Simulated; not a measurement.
Reactions of F2Ge2H4 (`[F][GeH]([F])[GeH3]`).

Gas-phase electronic energies from the program, PBE0-D4/def2-TZVP geometries. CCSD(T)/CBS adds triple-zeta CCSD(T) − MP2 to the extrapolated MP2 energy (def2 sets, frozen cores). This one scheme is used for every species. For Ge outer-core shells are correlated without core-valence functions, which leaves a few kJ/mol of doubt a bond. Scalar relativity is left out up to krypton. One conformer a species, not always the lowest.

Problem. Order these by ΔE at CCSD(T)/CBS, lowest first. (Best estimate.)
A. `[F][GeH]([F])[GeH3]` + `CC(C)[Si]F` → `[F][Ge]([F])([F])[GeH3]` + `CC(C)[SiH]`
B. `[F][GeH]([F])[GeH3]` + H–F → `[F][GeH]([F])[F]` + GeH₄
C. `[F][GeH]([F])[GeH3]` + `OC(O)F` → `OC(F)[O][GeH3]` + `[F][GeH2][F]`
D. `[F][GeH]([F])[GeH3]` + H₂O → `[OH][GeH3]` + `[F][GeH2][F]`
E. `[F][GeH]([F])[GeH3]` + H₂O → `[OH][GeH]([F])[F]` + GeH₄
F. `[F][GeH]([F])[GeH3]` + `BN` → `B[NH][GeH3]` + `[F][GeH2][F]`

Solution. B (-8.5 kcal/mol), E (-4.5 kcal/mol), C (-0.7 kcal/mol), D (+3.5 kcal/mol), F (+7.2 kcal/mol), A (+23.5 kcal/mol).

Largest T1 diagnostic: 0.013, for `[F][Ge]([F])([F])[GeH3]`.

Wall times of runs on species here: PBE0-D4/def2-TZVP vibrational analysis (14 runs), 0.8 s to 3.9 min each. They ran on 2 to 4 threads of various AMD EPYC, Arm Neoverse and Intel Xeon processors (where recorded), plus one NVIDIA H100 GPU for one of the runs. Some shared hosts and GPUs; development build.
